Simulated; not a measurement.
Reactions of `O=C=N[Si](F)(Cl)Cl`.

Isolated molecules relaxed with PBE0-D4/def2-TZVP; ΔE leaves out vibrations. CCSD(T)/CBS is the MP2 limit (def2-TZVPP, def2-QZVPP) plus CCSD(T) − MP2 in def2-TZVPP, frozen cores. This one scheme is used for every species. Functionals use def2-TZVPP. For Ge outer-core shells are correlated without core-valence functions, which leaves a few kJ/mol of doubt a bond. Scalar relativity is left out up to krypton. One conformer a species, not always the lowest.

```csv
reaction,B2PLYP (kJ/mol),PBE-D4 (kJ/mol),MP2/CBS(def2) (kJ/mol),CCSD(T)/CBS(def2) (kJ/mol)
`O=C=N[Si](F)(Cl)Cl` + `O[SiH2]S` → `O[SiH2]S[Si](F)(Cl)Cl` + `N=C=O`,37,15,26,29
`O=C=N[Si](F)(Cl)Cl` + `C=CB(F)F` → `C=C[Si](F)(Cl)Cl` + `O=C=NB(F)F`,11,4,13,13
`O=C=N[Si](F)(Cl)Cl` + HCl → `F[Si](Cl)(Cl)Cl` + `N=C=O`,6,-4,4,5
`O=C=N[Si](F)(Cl)Cl` + `[OH][GeH3]` → `F[Si](Cl)(Cl)[O][GeH3]` + `N=C=O`,-39,-36,-38,-42
`O=C=N[Si](F)(Cl)Cl` + `[CH3][AlH][GeH3]` → `F[Si](Cl)(Cl)[GeH3]` + `[CH3][AlH][N]=C=O`,-46,-45,-45,-43
```

Largest T1 diagnostic: 0.018, for `N=C=O`.

Wall times of runs on species here: PBE0-D4/def2-TZVP vibrational analysis (13 runs), 1.5 s to 2.6 min each. They ran on 2 to 4 threads of various AMD EPYC, Arm Neoverse and Intel Xeon processors (where recorded), plus one NVIDIA H100 GPU for one of the runs. Some shared hosts and GPUs; development build.
